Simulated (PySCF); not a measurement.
1-ethenyl-1-fluorocyclopropane (C₅H₇F), SMILES C=CC1(F)CC1. Atoms are numbered in the order given.

```xyz
13

C      0.1622    -2.2328     0.0000
C      0.7001    -1.0129     0.0000
C     -0.0814     0.2360     0.0000
F     -1.4282     0.0312     0.0000
C      0.3862     1.4451     0.7515
C      0.3862     1.4451    -0.7515
H     -0.9221    -2.3663     0.0000
H      0.7894    -3.1266     0.0000
H      1.7874    -0.8802     0.0000
H     -0.3972     2.0172     1.2544
H      1.3365     1.3875     1.2885
H      1.3365     1.3875    -1.2885
H     -0.3972     2.0172    -1.2544
```

The structure is a stationary point at PBE0-D3(BJ)/def2-SVP. One conformer was computed; it need not be the lowest.

Calculation: r2SCAN/def2-TZVP (PySCF).

ESP charges are fitted to the potential on shells at 1.4 to 2.0 van der Waals radii. Atomic charges (e):

```json
[
 {"atom": "C1", "IAO": "-0.33", "meta-Löwdin": "-0.28", "ESP fit": "-0.46", "Löwdin": "-0.20", "Mulliken": "-0.27"},
 {"atom": "C2", "IAO": "-0.16", "meta-Löwdin": "-0.13", "ESP fit": "-0.31", "Löwdin": "-0.17", "Mulliken": "-0.23"},
 {"atom": "C3", "IAO": "0.31", "meta-Löwdin": "0.31", "ESP fit": "0.46", "Löwdin": "-0.36", "Mulliken": "0.42"},
 {"atom": "F4", "IAO": "-0.31", "meta-Löwdin": "-0.30", "ESP fit": "-0.22", "Löwdin": "0.17", "Mulliken": "-0.23"},
 {"atom": "C5", "IAO": "-0.31", "meta-Löwdin": "-0.26", "ESP fit": "-0.34", "Löwdin": "-0.19", "Mulliken": "-0.26"},
 {"atom": "C6", "IAO": "-0.31", "meta-Löwdin": "-0.26", "ESP fit": "-0.34", "Löwdin": "-0.19", "Mulliken": "-0.26"},
 {"atom": "H7", "IAO": "0.16", "meta-Löwdin": "0.13", "ESP fit": "0.21", "Löwdin": "0.13", "Mulliken": "0.13"},
 {"atom": "H8", "IAO": "0.16", "meta-Löwdin": "0.13", "ESP fit": "0.20", "Löwdin": "0.12", "Mulliken": "0.12"},
 {"atom": "H9", "IAO": "0.15", "meta-Löwdin": "0.12", "ESP fit": "0.21", "Löwdin": "0.15", "Mulliken": "0.11"},
 {"atom": "H10", "IAO": "0.17", "meta-Löwdin": "0.14", "ESP fit": "0.16", "Löwdin": "0.14", "Mulliken": "0.12"},
 {"atom": "H11", "IAO": "0.16", "meta-Löwdin": "0.13", "ESP fit": "0.14", "Löwdin": "0.14", "Mulliken": "0.11"},
 {"atom": "H12", "IAO": "0.16", "meta-Löwdin": "0.13", "ESP fit": "0.14", "Löwdin": "0.14", "Mulliken": "0.11"},
 {"atom": "H13", "IAO": "0.17", "meta-Löwdin": "0.14", "ESP fit": "0.16", "Löwdin": "0.14", "Mulliken": "0.12"}
]
```

Computed Mayer and Wiberg (Löwdin basis) orders of the bonds:
| bond | Mayer | Wiberg |
|---|---|---|
| C1–C2 | 1.92 | 2.15 |
| C2–C3 | 0.98 | 1.20 |
| C3–F4 | 1.05 | 1.62 |
| C3–C5 | 0.91 | 1.18 |
| C3–C6 | 0.91 | 1.18 |
| C5–C6 | 0.97 | 1.28 |
| C1–H7 | 0.95 | 0.88 |
| C1–H8 | 0.96 | 0.89 |
| C2–H9 | 0.94 | 0.81 |
| C5–H10 | 0.96 | 0.86 |
| C5–H11 | 0.95 | 0.87 |
| C6–H12 | 0.95 | 0.87 |
| C6–H13 | 0.96 | 0.86 |
